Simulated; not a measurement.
Harmonic frequencies (cm⁻¹) at PBE0-D4/def2-TZVP from the program: 99, 120, 236, 461, 628, 647, 892, 981, 1019, 1095, 1190, 1312, 1349, 1475, 1922, 2625, 3125, 3780.

Each molecule was computed in one conformer, which needn't be the lowest.

Which molecule is it?
A. `NB1OC1F`
B. `FB1NCO1`
C. `O/C=N/BF`
D. `OC1(F)BN1`

C.

Wall times of runs on species here: PBE0-D4/def2-TZVP vibrational analysis (4 runs), 42 s to 1.8 min each. They ran on 2 threads of AMD EPYC 9R45 or Arm Neoverse V2. Shared hosts; development build.
